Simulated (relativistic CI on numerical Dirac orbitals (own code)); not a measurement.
## Calculated levels, No65+

Computed by Dirac-Coulomb-Breit CI, orbitals from a KLI potential per configuration, model QED (radiative potential, 1s self-energy scaled to tabulated hydrogen-like ionisation energies), unscaled Slater integrals (own radial code, finite nucleus).

Configurations in the expansion (outside the closed core [Ar] 3d10): 4s²4p⁶4d, 4s²4p⁶4f, 4s²4p⁵4d², 4s²4p⁵4d4f, 4s4p⁶4d², 4s4p⁶4d4f, 4s²4p⁶5s, 4s²4p⁶5p, 4s²4p⁶5d, 4s²4p⁵4d5s, 4p⁶4d²4f, 4s²4p⁶5f, 4s4p⁶4f5s, 4s²4p⁵4d5p, 4s²4p⁶5g, 4s²4p⁵4d5d, 4s4p⁶4d5s, 4p⁶4d³, 4p⁵4d⁴, 4p⁵4d³4f, 4p⁶4d4f², 4p⁶4f³, 4p⁵4d²4f², 4p⁵4d4f³, 4p⁶4f²5s, 4s4p⁶4f², 4s4p⁵4f³, 4s4p⁶4f5p, 4s4p⁵4f²5p, 4p⁶4f²5p. Double excitations out of closed p, d and f shells are left out; levels of such configurations are missing from the list, as are those of other unlisted configurations, and high levels can miss mixing partners. These lack a partner that the ground configuration has and come out too high: 4s²4p⁵4d5s, 4s²4p⁵4d5p, 4s²4p⁵4d5d, 4s²4p⁶5d, 4s²4p⁶5f.

The lowest level is 4s²4p⁶4d ²D3/2, with 100 % of that term; Hund's rules for 4s²4p⁶4d give ²D with J = 3/2, in agreement.

```
No.  Configuration  Term     J   E (eV)    %  Lifetime (s)       jj configuration (%)
  1       4s²4p⁶4d    ²D   3/2    0.000  100                              4d3/2 (100)
  2       4s²4p⁶4d    ²D   5/2  102.723  100      1.65e-07                4d5/2 (100)
  3     4p⁵4d²(3F)   ⁴D°   3/2  259.607   35      1.10e-10      4p3/2^3 4d3/2^2 (100)
  4     4p⁵4d²(3F)   ⁴D°   1/2  263.089   78      1.93e-11       4p3/2^3 4d3/2^2 (97)
  5     4p⁵4d²(3F)   ⁴F°   5/2  265.726   32      3.42e-11       4p3/2^3 4d3/2^2 (99)
  6     4p⁵4d²(3F)   ²G°   7/2  267.184   35      7.44e-08      4p3/2^3 4d3/2^2 (100)
  7     4p⁵4d²(1S)   ²P°   3/2  281.557   35      9.87e-11       4p3/2^3 4d3/2^2 (99)
  8     4p⁵4d²(3F)   ⁴D°   5/2  357.328   47      7.60e-10   4p3/2^3 4d3/2 4d5/2 (99)
  9     4p⁵4d²(3F)   ⁴G°   9/2  361.962   69      1.27e-07  4p3/2^3 4d3/2 4d5/2 (100)
 10     4p⁵4d²(3F)   ⁴F°   7/2  363.712   42      3.71e-11   4p3/2^3 4d3/2 4d5/2 (98)
 11     4p⁵4d²(3F)   ⁴D°   3/2  367.212   47      1.88e-11   4p3/2^3 4d3/2 4d5/2 (99)
 12     4p⁵4d²(3P)   ⁴P°   5/2  367.751   37      3.67e-11   4p3/2^3 4d3/2 4d5/2 (99)
 13     4p⁵4d²(1G)   ²H°  11/2  369.224   75      1.14e-04  4p3/2^3 4d3/2 4d5/2 (100)
 14     4p⁵4d²(3F)   ²G°   7/2  370.231   45      1.07e-09   4p3/2^3 4d3/2 4d5/2 (99)
 15     4p⁵4d²(3P)   ²S°   1/2  373.921   35      1.15e-08  4p3/2^3 4d3/2 4d5/2 (100)
 16     4p⁵4d²(1G)   ²F°   7/2  378.055   33      1.12e-10   4p3/2^3 4d3/2 4d5/2 (99)
 17     4p⁵4d²(3P)   ⁴D°   5/2  378.549   46      4.67e-11   4p3/2^3 4d3/2 4d5/2 (99)
 18     4p⁵4d²(3P)   ⁴S°   3/2  380.994   38      7.44e-11   4p3/2^3 4d3/2 4d5/2 (99)
 19     4p⁵4d²(1G)   ²G°   9/2  382.054   65      2.90e-06  4p3/2^3 4d3/2 4d5/2 (100)
 20     4p⁵4d²(1G)   ²F°   5/2  387.653   50      1.48e-12   4p3/2^3 4d3/2 4d5/2 (61)
 21     4p⁵4d²(3F)   ²D°   3/2  402.462   46      3.01e-13   4p3/2^3 4d3/2 4d5/2 (98)
 22     4p⁵4d²(3P)   ²P°   1/2  411.030   74      2.51e-13   4p3/2^3 4d3/2 4d5/2 (96)
 23       4s²4p⁶4f   ²F°   5/2  438.784   61      1.82e-13                 4f5/2 (61)
 24       4s²4p⁶4f   ²F°   7/2  443.826   82      6.64e-12                 4f7/2 (82)
 25     4p⁵4d²(3F)   ⁴G°  11/2  464.033   75      9.13e-08      4p3/2^3 4d5/2^2 (100)
 26     4p⁵4d²(1D)   ²D°   5/2  468.971   53      2.36e-10      4p3/2^3 4d5/2^2 (100)
 27     4p⁵4d²(3F)   ⁴F°   9/2  471.852   51      8.13e-08      4p3/2^3 4d5/2^2 (100)
 28     4p⁵4d²(1D)   ²F°   7/2  477.126   47      3.99e-12       4p3/2^3 4d5/2^2 (92)
 29     4p⁵4d²(1D)   ²P°   1/2  478.501   59      7.34e-11      4p3/2^3 4d5/2^2 (100)
 30     4p⁵4d²(1S)   ²P°   3/2  494.142   55      1.67e-09      4p3/2^3 4d5/2^2 (100)
 31     4p⁵4d²(3F)   ²F°   7/2  498.079   42      4.11e-13       4p3/2^3 4d5/2^2 (88)
 32     4p⁵4d²(3P)   ²P°   3/2  510.057   56      2.89e-13       4p3/2^3 4d5/2^2 (98)
 33     4p⁵4d²(3F)   ²D°   5/2  513.267   57      2.15e-13       4p3/2^3 4d5/2^2 (97)
 34     4s²4p⁵4d4f    ⁴G   5/2  659.246   83      1.06e-11   4p3/2^3 4d3/2 4f5/2 (99)
 35     4s²4p⁵4d4f    ²I  11/2  670.716   47      2.45e-11  4p3/2^3 4d3/2 4f5/2 (100)
 36     4s²4p⁵4d4f    ⁴G   7/2  671.652   37      5.78e-12   4p3/2^3 4d3/2 4f5/2 (96)
 37     4s²4p⁵4d4f    ⁴F   3/2  674.591   35      9.46e-13   4p3/2^3 4d3/2 4f5/2 (99)
 38     4s²4p⁵4d4f    ⁴D   1/2  675.426   63      9.02e-13   4p3/2^3 4d3/2 4f5/2 (98)
 39     4s²4p⁵4d4f    ⁴H   9/2  676.835   31      2.38e-11  4p3/2^3 4d3/2 4f5/2 (100)
 40     4s²4p⁵4d4f    ²D   5/2  676.992   29      1.02e-12   4p3/2^3 4d3/2 4f5/2 (97)
 41     4s²4p⁵4d4f    ²F   7/2  680.377   31      1.04e-12   4p3/2^3 4d3/2 4f5/2 (99)
 42     4s²4p⁵4d4f    ⁴F   3/2  684.334   68      4.70e-13   4p3/2^3 4d3/2 4f5/2 (93)
 43     4s²4p⁵4d4f    ⁴F   5/2  685.837   34      4.45e-13   4p3/2^3 4d3/2 4f5/2 (95)
 44     4s²4p⁵4d4f    ²H   9/2  691.053   39      3.99e-13   4p3/2^3 4d3/2 4f5/2 (98)
 45     4s²4p⁵4d4f    ⁴G   7/2  692.913   32      3.85e-13   4p3/2^3 4d3/2 4f5/2 (97)
 46     4s²4p⁵4d4f    ⁴P   1/2  694.071   47      7.44e-13   4p3/2^3 4d3/2 4f5/2 (93)
 47     4s²4p⁵4d4f    ²D   5/2  700.782   34      5.47e-13   4p3/2^3 4d3/2 4f5/2 (98)
 48     4s²4p⁵4d4f    ²P   3/2  701.987   28      5.73e-13   4p3/2^3 4d3/2 4f5/2 (94)
 49     4s²4p⁵4d4f    ⁴D   7/2  704.593   27      1.22e-12   4p3/2^3 4d3/2 4f7/2 (97)
 50     4s²4p⁵4d4f    ²H  11/2  708.187   38      1.29e-12   4p3/2^3 4d3/2 4f7/2 (99)
 51     4s²4p⁵4d4f    ⁴F   9/2  709.990   39      1.21e-12   4p3/2^3 4d3/2 4f7/2 (96)
 52     4s²4p⁵4d4f    ⁴I  13/2  712.748   50      1.99e-12   4p3/2^3 4d3/2 4f7/2 (94)
 53     4s²4p⁵4d4f    ⁴D   7/2  713.981   31      1.19e-12   4p3/2^3 4d3/2 4f7/2 (97)
 54     4s²4p⁵4d4f    ²F   5/2  714.044   41      1.14e-12   4p3/2^3 4d3/2 4f7/2 (94)
 55     4s²4p⁵4d4f    ²G   9/2  716.317   35      1.43e-12   4p3/2^3 4d3/2 4f7/2 (97)
 56     4s²4p⁵4d4f    ⁴G   9/2  720.630   33      1.51e-12   4p3/2^3 4d3/2 4f7/2 (95)
 57     4s²4p⁵4d4f    ²F   5/2  720.954   52      1.26e-12   4p3/2^3 4d3/2 4f7/2 (96)
 58     4s²4p⁵4d4f    ²G   7/2  722.577   41      1.28e-12   4p3/2^3 4d3/2 4f7/2 (95)
 59     4s²4p⁵4d4f    ²P   3/2  722.578   26      1.15e-12   4p3/2^3 4d3/2 4f7/2 (96)
 60     4s²4p⁵4d4f    ⁴H  11/2  724.490   38      1.86e-12   4p3/2^3 4d3/2 4f7/2 (95)
 61     4s²4p⁵4d4f    ²G   7/2  725.486   29      1.27e-12   4p3/2^3 4d3/2 4f7/2 (96)
 62     4s²4p⁵4d4f    ²D   3/2  727.090   48      1.18e-12   4p3/2^3 4d3/2 4f7/2 (91)
 63     4s²4p⁵4d4f    ⁴P   5/2  728.467   35      1.07e-12   4p3/2^3 4d3/2 4f7/2 (99)
 64     4s²4p⁵4d4f    ²P   1/2  730.155   50      1.24e-12   4p3/2^3 4d3/2 4f7/2 (93)
 65     4s²4p⁵4d4f    ⁴F   5/2  775.953   31      6.80e-13   4p3/2^3 4d5/2 4f5/2 (98)
 66     4s²4p⁵4d4f    ⁴F   7/2  777.538   39      6.32e-13   4p3/2^3 4d5/2 4f5/2 (97)
 67     4s²4p⁵4d4f    ⁴P   3/2  777.700   40      7.53e-13   4p3/2^3 4d5/2 4f5/2 (99)
 68     4s²4p⁵4d4f    ⁴H  11/2  780.029   43      5.75e-13   4p3/2^3 4d5/2 4f5/2 (98)
 69     4s²4p⁵4d4f    ⁴G   9/2  781.893   41      5.97e-13   4p3/2^3 4d5/2 4f5/2 (95)
 70     4s²4p⁵4d4f    ²F   5/2  783.475   37      6.72e-13   4p3/2^3 4d5/2 4f5/2 (94)
```

Energies count from the lowest computed level; ° marks odd parity; lifetimes are radiative, by E1, M1, E2, M2, E3 decay to levels of this space only. Percentages are summed over parent terms; the parents shown are those of the largest component, closed shells are left out there. Filled j subshells are mostly left out of the jj labels.

The mean weight of the leading LS term, summed over parents, in these 70 levels is 47 %, and that of the leading jj configuration (from the same eigenvectors) 96 %, so jj coupling describes them better and the LS labels are nominal.

At this charge energies of transitions that change n are usually good to better than 1 %, and those within a shell (Δn = 0) to a few per cent.

LS names give the leading component of a level, which can be under half, so a name can repeat, a term be missing and a line seem to break the LS rules.

The run behind this took 12 s (wall time) on one thread of Arm Neoverse V2. The host was shared with other jobs.
